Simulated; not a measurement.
Basis sets compared for In(CNMe)Cl3 (C2H3Cl3InN). Total charge 0; singlet. Geometry r2SCAN-D4/def2-SVP. The program on 4 threads of Arm Neoverse V2 on a shared host; times are rough, and most runs start from earlier orbitals.

```xyz
10

C    -0.1854   -0.0584   -0.0532
C     2.1460    0.7113    0.7228
Cl   -1.9428   -0.7063   -3.1030
Cl   -3.6245    0.9474    0.1589
Cl   -2.3795   -2.8786    0.2575
In   -2.3098   -0.7657   -0.7782
N     0.8674    0.2898    0.2974
H     2.1746    0.7377    1.8214
H     2.3499    1.7156    0.3249
H     2.9042    0.0072    0.3514
```

In the def2 sets In takes a core potential, while STO-3G treats all electrons; there is no spin–orbit coupling. Another isomer (singlet) lies 0.91 eV lower at PBE0-D4/def2-TZVP; other spin states weren't run for this one.

STO-3G and 6-31G are all-electron sets without relativity, so their totals don't compare with the def2 sets.

Binding counts from free atoms (C triplet, Cl doublet, In doublet, N quartet, H doublet) in the same basis, without a counterpoise term.

| level | functions | energy (Eh) | HOMO (eV) | LUMO (eV) | binding per atom (eV) | wall time |
| --- | --- | --- | --- | --- | --- | --- |
| HF/STO-3G | 72 | -7177.1838 | -9.24 | 5.82 | 3.44 | 0.5 s |
| PBE-D4/def2-SVP | 137 | -1702.3725 | -6.66 | -2.58 | 3.82 | 1.2 s |
| PBE0-D4/def2-SVP | 137 | -1702.4986 | -8.16 | -1.60 | 3.73 | 2.2 s |

Task: Estimate the rows for HF/def2-TZVP, PBE-D4/def2-TZVP (with forces), PBE0-D4/def2-TZVP.

Result: 
```json
{"level": "HF/def2-TZVP", "functions": "272", "energy (Eh)": "-1699.8958", "HOMO (eV)": "-11.81", "LUMO (eV)": "2.01", "binding per atom (eV)": "2.63", "wall time": "4.3 s"}
{"level": "PBE-D4/def2-TZVP (with forces)", "functions": "272", "energy (Eh)": "-1703.0101", "HOMO (eV)": "-6.98", "LUMO (eV)": "-2.69", "binding per atom (eV)": "3.79", "wall time": "3.7 s"}
{"level": "PBE0-D4/def2-TZVP", "functions": "272", "energy (Eh)": "-1703.1279", "HOMO (eV)": "-8.43", "LUMO (eV)": "-1.67", "binding per atom (eV)": "3.71", "wall time": "6 s"}
```
